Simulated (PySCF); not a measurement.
This PySCF input asks for the NMR shieldings of `InChI=1S/C3H5Ge.Al.ClH.H/c1-2-4-3-1;;;/h1-3H,4H2;;1H;/q;+1;;/p-1`; the geometry comes from GFN2-xTB.

```python
import basis_set_exchange as bse
import numpy as np
from pyscf import gto, dft
from pyscf.prop import nmr

atoms = """
Cl    3.627847    0.198888    0.556921
Al    1.895928   -0.248006   -0.377652
C     0.214170   -0.763348    0.530821
C    -0.877580   -1.016408   -0.460088
C    -1.607359    0.094190   -0.627496
Ge   -0.633391    1.085699    0.741554
H     1.758034    0.058068   -1.879777
H     0.210696   -1.432175    1.397162
H    -1.014839   -1.964287   -0.964535
H    -2.416598    0.235724   -1.325164
H    -1.353221    1.445605    2.027741
H     0.197511    2.305366    0.354486
"""
names = dict.fromkeys(["Cl", "Al", "C", "Ge", "H"], "pcSseg-1")
basis = {el: gto.basis.parse(bse.get_basis(n, elements=[el], fmt="nwchem")) for el, n in names.items()}
mol = gto.M(atom=atoms, basis=basis, charge=0, verbose=0)
mf = dft.RKS(mol, xc="PBE0")
mf.grids.level = 2
mf.grids.alignment = dft.numint.BLKSIZE   # the property module wants whole blocks of grid points
mf.conv_tol = 1e-9
mf.kernel()

calc = nmr.RKS(mf)   # GIAO
C = mf.mo_coeff
Co = C[:, mf.mo_occ > 0]
resp = mf.gen_response(singlet=True, hermi=2)
def vind(x):   # induced exchange potential for any number of trial vectors
    d = np.einsum("pi,xij,qj->xpq", C, 2 * x.reshape(-1, C.shape[1], Co.shape[1]), Co, optimize=True)
    return np.einsum("xpq,pi,qj->xij", resp(d - d.transpose(0, 2, 1)), C, Co, optimize=True).ravel()
mo1, _ = nmr.rhf.solve_mo1(calc, with_cphf=vind)
sigma = calc.kernel(mo1)
for i, s in enumerate(sigma):   # ppm
    print("%2d %-2s %9.2f" % (i, mol.atom_pure_symbol(i), np.trace(s) / 3))
```

Task: What does it print?

Result: 
```
 0 Cl    902.55
 1 Al    339.25
 2 C     148.66
 3 C      20.01
 4 C      49.42
 5 Ge   1473.69
 6 H      26.85
 7 H      28.92
 8 H      24.66
 9 H      25.72
10 H      26.41
11 H      26.31
```

These numbers come from an equivalent density-fitted implementation of the same equations, which agrees with the script to about 0.01 ppm for H and up to a few tenths of a ppm for heavy atoms, so last digits may differ.

Relativistic effects, spin–orbit coupling among them, are left out; they matter for Ge and for the light atoms bonded to it.

Size and cost of the density-fitted run: 170 basis functions, 57 s wall time on 1 thread of an Arm Neoverse N1, shared host; peak memory 0.73 GiB.
